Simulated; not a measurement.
Minus the highest occupied eigenvalue as an estimate of the ionisation energy, Mn to Mn19+. The LB94 potential has the -1/r tail that LDA and GGA lack but no energy functional. Method: scalar-relativistic Kohn-Sham, LB94 model potential, spin-polarised, spherical densities, finite nucleus; open shells are filled with parallel spins first; Fermi nuclear charge, rms radius 3.7057 fm; computed with a radial shooting solver on a logarithmic mesh with Libxc functionals.

\begin{tabular}{lrrrrrr}
species & configuration & HOMO & -e(HOMO) (eV) & <r> (bohr) & IE, NIST (eV) & kind \\ \hline
Mn & [Ar] 3d5 4s2 & 4s down & 7.675 & 3.10 & 7.434 & exp. \\
Mn+ & [Ar] 3d5 4s1 & 4s up & 17.518 & 2.63 & 15.640 & exp. \\
Mn2+ & [Ar] 3d5 & 3d up & 33.945 & 1.11 & 33.67 & exp. \\
Mn3+ & [Ar] 3d4 & 3d up & 51.910 & 1.03 & 51.2 & semi-emp. \\
Mn4+ & [Ar] 3d3 & 3d up & 72.143 & 0.957 & 72.4 & semi-emp. \\
Mn5+ & [Ar] 3d2 & 3d up & 94.398 & 0.901 & 95.60 & exp. \\
Mn6+ & [Ar] 3d1 & 3d up & 118.51 & 0.854 & 119.20 & exp. \\
Mn7+ & [Ar] & 3p & 194.13 & 0.815 & 195.5 & semi-emp. \\
Mn8+ & [Ne] 3s2 3p5 & 3p down & 220.94 & 0.795 & 221.9 & semi-emp. \\
Mn9+ & [Ne] 3s2 3p4 & 3p down & 248.66 & 0.775 & 248.6 & semi-emp. \\
Mn10+ & [Ne] 3s2 3p3 & 3p up & 281.47 & 0.761 & 286.1 & semi-emp. \\
Mn11+ & [Ne] 3s2 3p2 & 3p up & 311.23 & 0.744 & 314 & semi-emp. \\
Mn12+ & [Ne] 3s2 3p1 & 3p up & 341.81 & 0.727 & 344 & semi-emp. \\
Mn13+ & [Ne] 3s2 & 3s & 405.54 & 0.717 & 403.0 & semi-emp. \\
Mn14+ & [Ne] 3s1 & 3s up & 438.90 & 0.706 & 435.17 & semi-emp. \\
Mn15+ & [Ne] & 2p & 1123.6 & 0.242 & 1134 & semi-emp. \\
Mn16+ & [He] 2s2 2p5 & 2p down & 1214.1 & 0.237 & 1224 & semi-emp. \\
Mn17+ & [He] 2s2 2p4 & 2p down & 1305.8 & 0.233 & 1320 & semi-emp. \\
Mn18+ & [He] 2s2 2p3 & 2p up & 1423.7 & 0.228 & 1431 & semi-emp. \\
Mn19+ & [He] 2s2 2p2 & 2p up & 1523.1 & 0.223 & 1537 & semi-emp. \\
\end{tabular}

Reference values: NIST Atomic Spectra Database (exp. = measured, semi-emp. = semi-empirical, theory = theoretical value adopted there). Open shells are spherical and high-spin; term and fine-structure splittings are not resolved.

Run times: 20 timed runs behind this needed 0.06 to 3.6 s of wall time each (median 0.11 s), on one thread (processor not recorded).
